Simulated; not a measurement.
**Counterpoise correction, worked out**

The pair of CO (SMILES [C-]#[O+], atoms 1–2) and SiH3F (SMILES [SiH3]F, atoms 3–7), both closed shells, in one local arrangement (a lower one may exist), relaxed at PBE0-D4/def2-TZVP:

```
atom    x (Å)    y (Å)    z (Å)
  C1  -0.3858  -0.5373  -2.2820
  O2  -0.1543  -0.1808  -3.3213
 Si3   0.0885   0.1146   1.1436
  F4   0.7664   1.1252   0.1013
  H5   0.4212   0.5878   2.5088
  H6   0.6411  -1.2403   0.9165
  H7  -1.3771   0.1307   0.9331
```

Program: an electronic-structure code. Basis: def2-TZVPPD. Cores are frozen in the correlated methods.

MP2 total energies in eV:

| system | geometry | basis functions | energy |
| --- | --- | --- | --- |
| pair | pair | all | -13707.99495 |
| CO | as in the pair | all (partner as ghosts) | -3078.69792 |
| SiH3F | as in the pair | all (partner as ghosts) | -10629.25583 |
| CO | as in the pair | its own | -3078.69143 |
| SiH3F | as in the pair | its own | -10629.24910 |
| CO | free (PBE0-D4 minimum) | its own | -3078.69232 |
| SiH3F | free (PBE0-D4 minimum) | its own | -10629.24920 |

Problem. Work out the interaction energy with and without the counterpoise correction, the superposition error, and the binding energy from the relaxed fragments.

Solution. Without correction: -13707.99495 − (-3078.69143) − (-10629.24910) = -0.05442 eV.
With correction (each fragment in the whole basis): -13707.99495 − (-3078.69792) − (-10629.25583) = -0.04120 eV = -0.95 kcal/mol.
The superposition error is the difference, 0.01322 eV, 24 % of the uncorrected value: each fragment borrows its partner's functions.
Deformation from the free shapes: 0.00089 eV for CO and 0.00010 eV for SiH3F.
Binding energy from relaxed fragments: -0.04120 + 0.00089 + 0.00010 = -0.04021 eV = -0.93 kcal/mol (electronic, without zero-point energy; negative means bound). For comparison, the corrected interaction energy by CCSD(T) at an estimated basis limit (MP2 extrapolated from triple and quadruple zeta, plus CCSD(T) − MP2 in triple zeta) is -0.048 eV.

The T1 diagnostic stays at or below 0.020.

For scale, one of the runs: CCSD(T)/def2-TZVPPD, 216 basis functions, launched by `dft run in.yaml --threads 4 --pin off --events-out ev --progress --plain --max-ram 9574MiB`. Time: 54 s of wall clock on 4 CPU threads of an Arm Neoverse V1; the host was shared. Peak host memory: 3.2 GiB.
